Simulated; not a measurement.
Born–Oppenheimer molecular dynamics of BClFH₂N (6 atoms, charge 0, multiplicity 1). It starts from a relaxed structure.

Level of theory: RHF/def2-SVP.

```
ensemble        : NVT, Langevin thermostat
time step       : 1 fs
steps asked     : 500
set temperature : 500 K
friction        : 0.005 /fs
masses          : H 2.014 u
seed            : 704174
```

Frames 10 fs apart, positions in Å, forces in eV/Å.

Velocities at 190 fs (Å/ps):

```
B 5.38 1.15 -0.39
Cl 2.98 -3.28 -1.71
F -8.43 1.86 -1.74
N 1.87 -4.75 4.31
H 20.64 5.90 -19.31
H 19.05 -5.14 6.77
```

```xyz
6
Properties=species:S:1:pos:R:3:forces:R:3 time_fs=190 energy_less_start_eV=0.155 T=386
B -0.102 -0.119 -0.155 1.03 -0.85 1.59
Cl 0.064 -1.031 1.455 -0.27 0.91 -1.29
F 0.853 0.685 -0.515 0.84 0.49 0.21
N -1.123 -0.337 -1.016 -1.45 -0.38 -0.83
H -1.918 -0.874 -0.785 -0.40 -0.49 0.22
H -1.156 -0.002 -1.957 0.25 0.31 0.09
6
Properties=species:S:1:pos:R:3:forces:R:3 time_fs=200 energy_less_start_eV=0.184 T=369
B -0.063 -0.167 -0.097 -0.79 0.07 -1.24
Cl 0.095 -1.052 1.413 0.22 0.18 0.27
F 0.805 0.727 -0.539 0.67 -0.09 0.81
N -1.113 -0.380 -0.990 -1.01 -0.76 -0.49
H -1.934 -0.997 -0.881 1.46 0.92 -0.14
H -0.967 0.013 -1.919 -0.55 -0.31 0.79
6
Properties=species:S:1:pos:R:3:forces:R:3 time_fs=210 energy_less_start_eV=0.270 T=286
B -0.061 -0.223 -0.114 1.09 1.87 -0.71
Cl 0.129 -1.066 1.391 0.35 -0.21 0.74
F 0.803 0.752 -0.533 -0.52 -1.39 1.00
N -1.113 -0.425 -0.957 -2.53 -1.82 -1.45
H -1.904 -1.120 -0.890 2.06 1.60 0.07
H -0.988 -0.036 -1.880 -0.45 -0.05 0.35
6
Properties=species:S:1:pos:R:3:forces:R:3 time_fs=220 energy_less_start_eV=0.168 T=433
B -0.016 -0.176 -0.179 -2.20 -2.15 1.10
Cl 0.170 -1.094 1.392 0.06 0.52 -0.78
F 0.818 0.728 -0.486 1.71 1.57 -0.44
N -1.120 -0.454 -0.990 -0.90 -2.12 1.10
H -1.776 -1.250 -0.821 1.40 1.65 -0.15
H -1.199 -0.083 -1.897 -0.07 0.52 -0.82
6
Properties=species:S:1:pos:R:3:forces:R:3 time_fs=230 energy_less_start_eV=0.238 T=390
B -0.044 -0.234 -0.168 1.53 1.77 -1.03
Cl 0.219 -1.109 1.367 -0.26 0.03 -0.38
F 0.895 0.737 -0.436 -1.74 -1.48 0.28
N -1.092 -0.529 -1.053 1.69 -0.93 3.11
H -1.625 -1.293 -0.715 -0.83 -0.31 -0.45
H -1.386 -0.071 -1.850 -0.38 0.91 -1.53
6
Properties=species:S:1:pos:R:3:forces:R:3 time_fs=240 energy_less_start_eV=0.222 T=434
B 0.036 -0.203 -0.198 -1.22 -2.02 0.76
Cl 0.267 -1.123 1.330 -0.13 -0.17 -0.01
F 0.926 0.705 -0.365 0.47 1.37 -1.02
N -1.025 -0.593 -1.038 1.35 1.91 -0.18
H -1.640 -1.295 -0.781 -0.88 -1.42 0.80
H -1.442 -0.028 -1.744 0.42 0.33 -0.35
6
Properties=species:S:1:pos:R:3:forces:R:3 time_fs=250 energy_less_start_eV=0.253 T=411
B 0.067 -0.266 -0.169 1.27 0.83 0.44
Cl 0.293 -1.148 1.300 0.24 -1.06 1.42
F 0.957 0.717 -0.330 -0.93 -0.22 -0.74
N -0.962 -0.619 -0.997 0.61 3.25 -2.20
H -1.554 -1.333 -0.767 -1.63 -1.82 0.55
H -1.317 0.047 -1.691 0.44 -0.98 0.54
6
Properties=species:S:1:pos:R:3:forces:R:3 time_fs=260 energy_less_start_eV=0.172 T=450
B 0.144 -0.284 -0.118 -0.56 0.85 -1.19
Cl 0.307 -1.204 1.316 0.55 -1.00 1.68
F 0.969 0.738 -0.327 -0.45 -0.43 -0.17
N -0.907 -0.610 -0.978 0.23 2.13 -1.68
H -1.530 -1.365 -0.801 -0.14 0.02 -0.08
H -1.154 0.043 -1.759 0.38 -1.57 1.43
6
Properties=species:S:1:pos:R:3:forces:R:3 time_fs=270 energy_less_start_eV=0.115 T=432
B 0.161 -0.261 -0.110 -0.02 -0.62 1.00
Cl 0.335 -1.272 1.374 0.22 0.45 -0.31
F 0.945 0.748 -0.346 0.72 0.48 0.19
N -0.842 -0.562 -0.980 -2.05 -0.13 -2.87
H -1.500 -1.320 -0.897 0.54 0.27 0.40
H -1.000 -0.080 -1.885 0.59 -0.44 1.60
6
Properties=species:S:1:pos:R:3:forces:R:3 time_fs=280 energy_less_start_eV=0.241 T=218
B 0.142 -0.286 -0.048 0.19 1.02 -1.44
Cl 0.365 -1.329 1.421 -0.06 0.94 -0.91
F 0.948 0.770 -0.355 -0.57 -1.48 1.21
N -0.857 -0.531 -1.017 0.74 -0.84 1.50
H -1.419 -1.364 -0.887 0.12 0.71 -0.74
H -0.764 -0.097 -1.923 -0.43 -0.36 0.38
6
Properties=species:S:1:pos:R:3:forces:R:3 time_fs=290 energy_less_start_eV=0.291 T=198
B 0.127 -0.255 -0.056 0.23 -1.79 1.51
Cl 0.404 -1.366 1.435 -0.30 1.36 -1.42
F 0.925 0.727 -0.313 1.00 0.83 0.50
N -0.846 -0.517 -0.981 -1.13 -1.65 0.54
H -1.416 -1.341 -1.030 0.13 0.16 0.49
H -0.704 -0.153 -1.867 0.08 1.09 -1.62
6
Properties=species:S:1:pos:R:3:forces:R:3 time_fs=300 energy_less_start_eV=0.181 T=351
B 0.126 -0.341 0.026 -0.37 0.68 -2.30
Cl 0.440 -1.378 1.415 -0.23 0.12 0.01
F 0.930 0.692 -0.238 -0.01 -0.42 0.82
N -0.856 -0.533 -0.991 0.69 -1.15 2.67
H -1.451 -1.331 -1.033 -0.11 -0.04 0.00
H -0.727 -0.067 -1.836 0.03 0.81 -1.20
```

Of the whole run (500 fs, mean temperature of the second half 386 K): The mean temperature of the second half is 23 % below the set value. A run of 0.5 ps of so small a system gives no equilibrium averages.

Run time: 6 min on 1 thread of Arm Neoverse V1, with other jobs on the host, peak memory 0.11 GiB.
